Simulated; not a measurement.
Values are calculated unless marked as measured or tabulated.
Neutral darmstadtium, 110 electrons, occupied as [Rn] 5f14 6d9 7s1 (a chosen configuration; the ground configuration is not known). Code: a radial shooting solver on a logarithmic mesh with Libxc functionals. Model: scalar-relativistic Kohn-Sham, LDA (Slater exchange, Perdew-Zunger correlation), spin-polarised, spherical densities, finite nucleus; open shells are filled with parallel spins first (spin-orbit coupling, left out, can overturn this in heavy ions); Fermi nuclear charge, rms radius 6.05 fm (estimated from 0.836 A^(1/3) + 0.57 fm).

Normalised radial functions P(r) = r R(r), r in bohr:

```
   r/bohr * 5f up, o 6p up, + 6d down (the largest magnitude, 1.28, reaches the edge; | marks zero, & curves that meet)
 0.001168                             &
 0.001596                             &
 0.002198                             &
 0.003003                             &o
 0.004102                             &o
 0.005604                             &o
 0.007656                             & o
  0.01046                             &  o
  0.01429                             &   o
  0.01952                             *+   o
  0.02667                             *+   o
  0.03673                             |*+o
  0.05018                            o| * +
  0.06855                        o    |   &
  0.09365                       o     |  +    *
   0.1279                            &|            *
   0.1748                        +    |      o       *
   0.2388                        +    |      o   *
   0.3262                         o*  |+
   0.4457          *     o            |       +
   0.6137  *                        o |     +
   0.8384      *                 +    |               o
    1.145               &             |                      o
    1.565            +          *     |               o
    2.138               +           * |      o
    2.921                     +       * o
     3.99                         +   &
    5.451                           + &
    7.447                             &
```

5f up: eigenvalue -55.900 eV, 1 radial node at r = 0.310 bohr, <r> = 0.753 bohr, 90 % of the charge inside 1.14 bohr. 6p up: eigenvalue -53.208 eV, 4 radial nodes at r = 0.0465, 0.132, 0.295, 0.636 bohr, <r> = 1.23 bohr, 90 % of the charge inside 1.76 bohr. 6d down: eigenvalue -5.534 eV, 3 radial nodes at r = 0.121, 0.310, 0.737 bohr, <r> = 1.94 bohr, 90 % of the charge inside 3.04 bohr.

The calculation behind this took 0.38 s on one thread (processor not recorded).
